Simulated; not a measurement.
Exchange energies: the exact (Fock) value of the Kohn-Sham orbitals and density-functional approximations, in hartree. Species: Po+ [Hg] 6p3; Ra [Rn] 7s2. All-electron calculation, non-relativistic Kohn-Sham, PBE, spin-polarised, spherical densities, point nucleus. Program: a radial shooting solver on a logarithmic mesh with Libxc functionals. Every spin shell is full or empty, so the densities are truly spherical. Functionals are evaluated on that one density, not self-consistently.

| functional | Po+ | Ra |
|---|---|---|
| exact | -372.978 | -401.304 |
| LDA | -359.01 | -386.51 |
| PBE | -371.61 | -399.80 |
| PBEsol | -366.31 | -394.20 |
| revPBE | -371.91 | -400.10 |
| OPTX | -380.15 | -409.14 |
| SOGGA | -366.28 | -394.17 |
| Tao-Mo | -369.78 | -397.81 |
| MVS | -373.19 | -401.40 |

Cost: of two timed runs behind this, the shorter needed 0.45 s of wall time and the longer 0.46 s, on one thread (processor not recorded).
